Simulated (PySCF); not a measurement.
One of the candidates below gave these computed data.

All candidates are C3H10Ge.

| technique | computed result |
| --- | --- |
| Polarisability | 71.3 au [B3LYP/def2-SVPD] |
| Rotational structure | rotational constants A, B, C: 9.891, 2.153, 1.927 GHz [PBE0-D3(BJ)/def2-SVP] |
| 13C NMR | chemical shifts (computed TMS as zero) by class: 23.4 (1 C), 16.7 (1 C), 13.1 (1 C) ppm [GIAO PBE0/pcSseg-1] |
| Dipole | 0.91 D [B3LYP/def2-SVPD] |
| UV, strongest line | among the 10 lowest singlet transitions: S2 at 7.86 eV (158 nm, f = 0.138) [TDDFT B3LYP/def2-SVPD] |
| XPS | C1s 290.2, C1s 290.6, C1s 290.7 eV [ΔSCF SCAN, pcX-2 on the ionised atom, pcseg-1 elsewhere, spin-free X2C] |
| NMR, other nuclei | isotropic shieldings of nuclei other than C and H, by class: 1553 (1 Ge) ppm [GIAO PBE0/pcSseg-1] |
| 1H NMR | chemical shifts (computed TMS as zero) by class: 3.81 (3 H), 1.54 (2 H), 0.95 (3 H), 0.94 (2 H) ppm [GIAO PBE0/pcSseg-1] |
| Valence photoelectron | vertical ionisation energy: 10.22 eV [ΔSCF B3LYP/def2-SVPD] |

Gas-phase values; electronic properties from PySCF, density fitting. Levels stand in brackets. Geometry: PBE0-D3(BJ)/def2-SVP, one conformer, isolated molecule. The calculation (core ionisation apart) is non-relativistic and has no spin–orbit coupling, an omission that weighs most on germanium. NMR values are class means; diastereotopic atoms form classes of their own.

Question: Which candidate is it?
A. `[H][Ge]([CH3])([CH3])[CH3]`
B. `CC[CH2][GeH3]`
C. `[H][Ge]([H])([H])[CH](C)C`

Answer: B. It is `CC[CH2][GeH3]`. Numbering: `[CH3:1][CH2:2][CH2:3][GeH3:4]`. 3 carbons fall into 3 classes; from least to most shielded: chain CH2 carbon [C2] (23.4 ppm), methyl carbon [C1] (16.7 ppm), sp3 carbon bound to germanium [C3] (13.1 ppm). Hydrogen classes from least to most shielded: 3 H on a germanium bonded to C and 3 H, Ge4 (3.81 ppm), 2 H on a chain CH2 carbon, C2 (1.54 ppm), 3 H on a methyl carbon, C1 (0.95 ppm), 2 H on an sp3 carbon bound to germanium, C3 (0.94 ppm). The other shieldings belong to: 1553 ppm, germanium bonded to C and 3 H [Ge4]. The core levels belong to: C1s 290.2 eV, sp3 carbon bound to germanium [C3]; C1s 290.6 eV, methyl carbon [C1]; C1s 290.7 eV, chain CH2 carbon [C2]. No core level of Ge was computed. The first electron is taken from the HOMO, whose largest Löwdin shares are 0.31 on the sp3 carbon bound to germanium, 0.22 on the germanium bonded to C and 3 H, 0.14 on the chain CH2 carbon and 0.08 on a methylene hydrogen. The optimised geometry has point group C1 and is an asymmetric top. NMR values of atoms bound to Ge lack the spin–orbit term that these neighbours bring.

The others, at the same levels:
- `[H][Ge]([CH3])([CH3])[CH3]` fails: its computed core binding energies are C1s 290.0 (×3) eV, rotational constant A is 4.753 GHz (against 9.891 GHz) and smallest rotational constant is 2.923 GHz (against 1.927 GHz).
- `[H][Ge]([H])([H])[CH](C)C` fails: its computed core binding energies are C1s 290.3, C1s 290.6 (×2) eV, rotational constant A is 7.334 GHz (against 9.891 GHz) and smallest rotational constant is 2.189 GHz (against 1.927 GHz).

Each candidate is one conformer, not necessarily the lowest. The conformers computed, where there is a choice (atom-mapped SMILES and torsion angles):
- `[CH3:1][CH2:2][CH2:3][GeH3:4]`: C1–C2–C3–Ge4 63°

Time and hardware: 8 timed runs behind this (inputs of 14 atoms) took 8.9 s to 1.8 min of wall time each (median 19 s), on one thread of Arm Neoverse V1 (where recorded). Of these: PBE0/pcSseg-1 NMR shielding, 11 s; PBE0-D3(BJ)/def2-SVP geometry optimisation (3 runs), 21 to 34 s each; TDDFT B3LYP/def2-SVPD, 1.8 min. The times give a sense of scale, and aren't a controlled comparison. Some hosts were shared with other jobs.
